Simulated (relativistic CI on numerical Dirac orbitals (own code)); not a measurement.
## What each ingredient does to the levels of Cn⁸⁵⁺

Base calculation: Dirac-Coulomb-Breit CI, KLI orbitals optimised for each configuration, model QED, unscaled Slater integrals.

Configurations in the expansion (outside the closed core [Ne]): 3s2 3p6 3d9, 3s2 3p5 3d10, 3s 3p6 3d10, 3s2 3p6 3d8 4s, 3s2 3p6 3d8 4p, 3s2 3p6 3d8 4d, 3s2 3p4 3d10 4s, 3s2 3p5 3d9 4s, 3s2 3p6 3d8 4f, 3s2 3p6 3d7 4s2, 3s2 3p4 3d10 4p, 3s2 3p5 3d9 4p, 3s2 3p6 3d7 4s 4p, 3s2 3p4 3d10 4d, 3s2 3p6 3d7 4s 4d, 3s2 3p6 3d8 5s, 3s2 3p6 3d7 4p2, 3s 3p5 3d10 4s, 3s2 3p5 3d9 4d, 3s2 3p5 3d8 4s2, 3s2 3p6 3d8 5p, 3s2 3p5 3d9 4f, 3s2 3p6 3d7 4p 4d, 3s 3p5 3d10 4p, 3s 3p6 3d9 4s, 3s2 3p5 3d8 4s 4p, 3s2 3p6 3d8 5d, 3s2 3p6 3d8 5f, 3s2 3p6 3d8 5g, 3s2 3p6 3d7 4d2, 3s 3p5 3d10 4d, 3s2 3p5 3d8 4s 4d, 3s2 3p5 3d8 4p2, 3s2 3p4 3d9 4s2, 3s 3p6 3d9 4p, 3s2 3p6 3d8 6s. Levels of other configurations are missing.

Variants: (1) configuration mixing switched off. Shifts of the energy above 3s2 3p6 3d9 2D_5/2, in eV, for the lowest level and the first level of each name with at least 55 % of one term (blank where a level changes its place among those of its configuration and J or its character, or is not in the variant):

| Level | Base | Δ(1) |
| --- | --- | --- |
| 3s2 3p6 3d9 2D_5/2 | 0.00 | 0.00 |
| 3s2 3p6 3d9 2D_3/2 | 476.87 | -0.29 |
| 3s2 3p5 3d10 2P°_3/2 | 1155.31 | +0.10 |
| 3s2 3p5 3d10 2P°_1/2 | 3901.79 | +0.94 |
| 3s2 3p6 3d8 4s 4F_9/2 | 4011.12 | -0.98 |
| 3s2 3p6 3d8 4s 2F_7/2 | 4017.24 | -0.74 |
| 3s2 3p6 3d8 4s 2S_1/2 | 4068.08 | +1.25 |
| 3s2 3p6 3d8 4p 2P°_1/2 | 4267.39 | +1.18 |
| 3s 3p6 3d10 2S_1/2 | 4372.85 | +1.22 |
| 3s2 3p6 3d8 4s 4F_7/2 | 4488.56 | -1.25 |
| 3s2 3p6 3d8 4s 4F_5/2 | 4490.58 | -1.08 |
| 3s2 3p6 3d8 4s 2G_9/2 | 4511.17 | -1.19 |
| 3s2 3p6 3d8 4s 2G_7/2 | 4513.23 | -0.98 |
| 3s2 3p6 3d8 4s 2P_1/2 | 4520.58 | -0.63 |
| 3s2 3p6 3d8 4p 2H°_9/2 | 4710.08 | -1.26 |
| 3s2 3p6 3d8 4s 4F_3/2 | 4976.26 | -1.10 |
| 3s2 3p5 3d9 4s 4F°_9/2 | 5130.17 | -0.13 |
| 3s2 3p5 3d9 4s 2F°_7/2 | 5141.41 | -1.36 |
| 3s2 3p5 3d9 4s 4D°_7/2 | 5172.60 | +4.73 |
| 3s2 3p5 3d9 4s 2P°_1/2 | 5193.36 | +7.37 |
| 3s2 3p5 3d9 4s 2P°_3/2 | 5196.46 | +4.76 |
| 3s2 3p6 3d8 4p 4G°_11/2 | 5218.60 | -1.12 |

At this charge energies of transitions that change n are usually good to better than 1 %, and those within a shell (Δn = 0) to a few per cent.

Ionisation energy from the two ground configurations alone: base 12475.8 eV.

LS names give the leading component of a level, which can be under half, so a name can repeat, a term be missing and a line seem to break the LS rules.

Of two timed runs behind this, the shorter needed 22 s of wall time and the longer 24 s, on one thread (processor not recorded).
